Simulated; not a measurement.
Problem. The mean radii <r> (bohr) of the occupied orbitals of an atom or ion are listed with their occupations. Method: scalar-relativistic Kohn-Sham, r2SCAN, spin-polarised, spherical densities, finite nucleus; meta-GGA in the generalised Kohn-Sham scheme; Fermi nuclear charge, rms radius of each element as measured or else 0.836 A^(1/3) + 0.57 fm; computed with a radial shooting solver on a logarithmic mesh with Libxc functionals.

| orbital | occ. | <r> |
|---|---|---|
| 1s up | 1 | 0.01087 |
| 1s down | 1 | 0.01087 |
| 2s up | 1 | 0.04557 |
| 2s down | 1 | 0.04557 |
| 2p up | 3 | 0.04465 |
| 2p down | 3 | 0.04465 |
| 3s up | 1 | 0.1183 |
| 3s down | 1 | 0.1183 |
| 3p up | 3 | 0.1262 |
| 3p down | 3 | 0.1262 |
| 3d up | 5 | 0.1160 |
| 3d down | 5 | 0.1160 |
| 4s up | 1 | 0.2529 |
| 4s down | 1 | 0.2529 |
| 4p up | 3 | 0.2792 |
| 4p down | 3 | 0.2792 |
| 4d up | 5 | 0.2884 |
| 4d down | 5 | 0.2884 |
| 4f up | 7 | 0.2763 |
| 4f down | 7 | 0.2762 |
| 5s up | 1 | 0.5077 |
| 5s down | 1 | 0.5077 |
| 5p up | 3 | 0.5803 |
| 5p down | 3 | 0.5804 |
| 5d up | 5 | 0.6620 |
| 5d down | 5 | 0.6619 |
| 6s up | 1 | 1.087 |
| 6s down | 1 | 1.080 |
| 6p up | 3 | 1.374 |
| 6p down | 3 | 1.348 |
| 5f up | 7 | 0.8636 |
| 5f down | 7 | 0.8555 |
| 7s up | 1 | 2.614 |
| 6d up | 3 | 2.044 |

Name the element and its charge. Open shells, if any, are filled with parallel spins first.

Solution. Z = 106, seaborgium, charge +2: Sg2+ in [Rn] 5f14 6d3 7s1. The 1s radius gives Z: for a bare nucleus <r> = (2 gamma + 1)/(2Z) with gamma = sqrt(1 - (Z/c)^2), 0.0107 bohr for Z = 106, and screening makes it slightly larger (0.01087 here). The occupations add up to 104, and the charge is Z minus that.

Timing: the run behind this took 0.18 s on one thread (processor not recorded).
